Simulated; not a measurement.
Values are calculated unless marked as measured or tabulated.
Species: Rb+. Configuration: [Ar] 3d9.5 4s2 4p6 4d0.5 (fractional occupations, a model configuration).

Level of theory: Dirac Kohn-Sham, PBE, spin-unpolarised, spherical densities, finite nucleus; open shells are shared between the two j in proportion to 2j + 1; Fermi nuclear charge, rms radius 4.2036 fm (a radial shooting solver on a logarithmic mesh with Libxc functionals).

Energy parts (hartree):
total: -2979.24736
kinetic: 3064.20914
electron-nucleus: -7175.42993
Hartree: 1232.17007
exchange-correlation: -100.19664

Orbitals (lengths in bohr, moments of r in powers of bohr):
| orbital | occ. | eigenvalue (hartree) | <r^4> | small-component weight |
|---|---|---|---|---|
| 1s1/2 | 2 | -552.8992 | 0.00001234 | 1.81e-02 |
| 2s1/2 | 2 | -74.43127 | 0.002397 | 3.61e-03 |
| 2p1/2 | 2 | -67.56830 | 0.001631 | 3.61e-03 |
| 2p3/2 | 4 | -65.33484 | 0.001781 | 3.51e-03 |
| 3s1/2 | 2 | -11.51833 | 0.1384 | 9.06e-04 |
| 3p1/2 | 2 | -9.05930 | 0.1526 | 8.54e-04 |
| 3p3/2 | 4 | -8.71962 | 0.1649 | 8.29e-04 |
| 3d3/2 | 3.8 | -4.42366 | 0.2175 | 7.15e-04 |
| 3d5/2 | 5.7 | -4.36534 | 0.2233 | 7.08e-04 |
| 4s1/2 | 2 | -1.50583 | 8.209 | 1.65e-04 |
| 4p1/2 | 2 | -0.91939 | 15.67 | 1.27e-04 |
| 4p3/2 | 4 | -0.88368 | 17.07 | 1.22e-04 |
| 5s1/2 | 0 | -0.25417 | 628.3 | 2.13e-05 |
| 4d3/2 | 0.2 | -0.17936 | 400.5 | 3.43e-05 |
| 4d5/2 | 0.3 | -0.17785 | 413.2 | 3.37e-05 |
| 5p1/2 | 0 | -0.16521 | 1649 | 1.35e-05 |
| 5p3/2 | 0 | -0.16229 | 1747 | 1.32e-05 |

The highest occupied level is 4d5/2 at -4.839 eV. The configuration is held as typed, so some empty levels lie below it. The electron density at the nucleus is 5.495e+04 e/bohr^3. Summed over all electrons, <r^2> = 36.32 bohr^2, which gives a Langevin (diamagnetic) susceptibility term of -28.8 x 10^-6 cm^3/mol.

Timing: the calculation behind this took 0.13 s of wall time on one thread (processor not recorded).
